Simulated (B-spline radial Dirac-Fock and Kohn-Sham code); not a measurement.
## Pu: input and output of one calculation

ΔSCF core binding energies without Breit or QED terms, calculated with a radial finite-basis atomic code. Keys: rel is the Hamiltonian (dirac, or spin-free x2c and nr, where L3 and M5 stand for the whole 2p and 3d shells), method is hf or an exchange,correlation pair (spin-unpolarised, also for the hole states), nuc the nuclear model, radius_factor scales its radius, rmax is the box in bohr, h the logarithmic mesh step, order the B-spline order, points the quadrature points per cell, c_factor scales the speed of light, and damp, ndamp, maxit and tol steer the iteration. The run stops when the commutator error falls below 10·tol·max(1, Z/10), or the numerical noise floor, and the energy has settled to about 1e-8 Ha; the virial ratio is −V/T.

Input (task.json):

```json
{"items": [{"Z": 94, "q": 0, "cfg": [[1, 0, 2], [2, 0, 2], [2, 1, 6], [3, 0, 2], [3, 1, 6], [3, 2, 10], [4, 0, 2], [4, 1, 6], [4, 2, 10], [4, 3, 14], [5, 0, 2], [5, 1, 6], [5, 2, 10], [5, 3, 6], [6, 0, 2], [6, 1, 6], [7, 0, 2]], "A": 244, "rrms": 5.8948, "do": "settings", "holes": ["K", "L3", "M5"],
  "settings": [{"rel": "dirac", "method": "b88,lyp", "nuc": "fermi", "radius_factor": 1.0, "rmax": 45.0, "h": 0.3, "order": 7, "points": 10, "c_factor": 10.0, "maxit": 60, "damp": 0.5, "ndamp": 3, "tol": 1e-08}]}]}
```

Command: `python xray2_run.py task.json out`

Ground-state iterations:

```
iter   energy (Ha)        error
   1   -27012.34598930  4.86e+00
   2   -27016.46742852  8.81e-01
   3   -27032.35040526  1.45e-01
   4   -27032.84298156  4.26e-02
   5   -27032.90653036  2.42e-02
   6   -27032.92176010  3.07e-03
   7   -27032.92195162  7.59e-04
   8   -27032.92196133  4.81e-04
   9   -27032.92196900  5.94e-06
  10   -27032.92196901  7.18e-07
```

The ground state converged in 10 iterations, with total energy -27032.92197 Ha, virial ratio 1.99876 and highest orbital energy -3.06 eV. ΔSCF binding energies: K (1s) 105798.1 eV, L3 (2p3/2) 17864.5 eV, M5 (3d5/2) 3866.0 eV.
